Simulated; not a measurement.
Reactions of C4H8Cl2, SMILES `CC(Cl)CCCl`.

Calculated with an electronic-structure code (gas phase, PBE0-D4/def2-TZVP geometries, no zero-point term in ΔE). CCSD(T)/CBS is the MP2 limit (def2-TZVPP, def2-QZVPP) plus CCSD(T) − MP2 in def2-TZVPP, frozen cores. This one scheme is used for every species. Functionals use def2-TZVPP. For Br outer-core shells are correlated without core-valence functions, which leaves a few kJ/mol of doubt a bond. Scalar relativity is left out up to krypton. One conformer a species, not always the lowest. Close contacts that the SMILES don't draw, and that count in the energies: Cl···B 2.30 Å in `CBC(C)Cl`.

```json
{"reaction": "`CC(Cl)CCCl` + `C#CO` → `C#COC` + `ClCCCCl`", "CCSD(T)/CBS(def2) (kJ/mol)": "55"}
{"reaction": "`CC(Cl)CCCl` + `[OH][AlH2]` → `[AlH2][O]CCCl` + `CCCl`", "CCSD(T)/CBS(def2) (kJ/mol)": "?"}
{"reaction": "`CC(Cl)CCCl` + `N[SiH2]BF` → `C[SiH](N)BF` + `ClCCCCl`", "CCSD(T)/CBS(def2) (kJ/mol)": "-29"}
{"reaction": "`CC(Cl)CCCl` + `[SiH3]Br` → `ClC[SiH2]Br` + `CC(C)Cl`", "CCSD(T)/CBS(def2) (kJ/mol)": "?"}
{"reaction": "`CC(Cl)CCCl` + H₂ → `CC(C)Cl` + `CCl`", "CCSD(T)/CBS(def2) (kJ/mol)": "-52"}
{"reaction": "`CC(Cl)CCCl` + HCl → `ClCCl` + `CC(C)Cl`", "CCSD(T)/CBS(def2) (kJ/mol)": "42"}
{"reaction": "`CC(Cl)CCCl` + `BC` → `CBC(C)Cl` + `CCCl`", "CCSD(T)/CBS(def2) (kJ/mol)": "-41"}
{"reaction": "`CC(Cl)CCCl` + CH₃OH → `COCCCl` + `CCCl`", "CCSD(T)/CBS(def2) (kJ/mol)": "47"}
```

**Question.** Fill in the missing values. (Estimate.)

**Answer.** Computed: `CC(Cl)CCCl` + `[OH][AlH2]` → `[AlH2][O]CCCl` + `CCCl`: +61.7 kJ/mol; `CC(Cl)CCCl` + `[SiH3]Br` → `ClC[SiH2]Br` + `CC(C)Cl`: -26.7 kJ/mol.

Largest T1 diagnostic: 0.013, for `C#CO`.

Wall times of runs on species here (2 to 14 atoms): PBE0-D4/def2-TZVPP single point (20 runs), 0.05 to 5.5 s each on 2 to 4 threads, plus one NVIDIA H100 GPU for one of the runs; CCSD(T)/def2-QZVPP single point (10 runs), 0.15 to 89 s each on 2 to 4 threads, plus one NVIDIA H100 GPU for 2 of the runs. They ran on various AMD EPYC and Arm Neoverse processors (where recorded). Some hosts and some GPUs were shared with other jobs. The program was a development build.
